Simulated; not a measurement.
Input (SVWN5/def2-TZVPD):

Input:
```yaml
crystal:
  periodic: [false, false, false]
  atoms:
    - {symbol: Be, position_ang: [-0.28147422, 0.00597278, 0.16614737]}
    - {symbol: H, position_ang: [0.98409984, -0.59325155, 0.40208507]}
    - {symbol: H, position_ang: [0.14179705, 0.56936044, -1.06667454]}
basis:
  gaussian:
    orbitals: def2-TZVPD
hamiltonian:
  xc: {name: SVWN5}
total_charge: 1
magnetization: {spin_polarized: true, initial_magnetization: 1}
output: {forces: true}
```

Output:

```
WARN dft: RAYON_NUM_THREADS=1 ignored (pool sized by the plan → 1); use --threads N
Functional definition: SVWN5
integrals: 0.00 GiB planned
259 factors; their error is unknown
mean field: 0.07 GiB planned
mean field evaluation 1: about -414.1082 eV, gradient 8.9e0 eV
mean field evaluation 2: about -414.6327 eV, gradient 4.0e0 eV
mean field evaluation 4: about -414.7882 eV, gradient 5.7e-2 eV
mean field evaluation 8: about -414.7835 eV, gradient 1.1e-3 eV
mean field -414.78351676 eV, -15.2430130904 hartree, gradient 1.5e-5 eV, S^2 0.753030; 0 other end points of the search recorded, 0 dependent functions left out
the calculation of the forces begins
reference -414.78354234 eV, -15.2430140305 hartree; 3, 2 occupied and 37, 38 virtual orbitals, 259 factors
Total energy: -414.78354234 eV, -15.2430140305 hartree
Atom 0 at    -0.281474     0.005973     0.166147 Å, force    -0.216589     0.004596     0.127847 eV/Å
Atom 1 at     0.984100    -0.593252     0.402085 Å, force     0.128804    -0.030607    -0.028160 eV/Å
Atom 2 at     0.141797     0.569360    -1.066675 Å, force     0.087785     0.026011    -0.099687 eV/Å
Dipole moment:    -0.419996     0.008912     0.247913 e Å
```
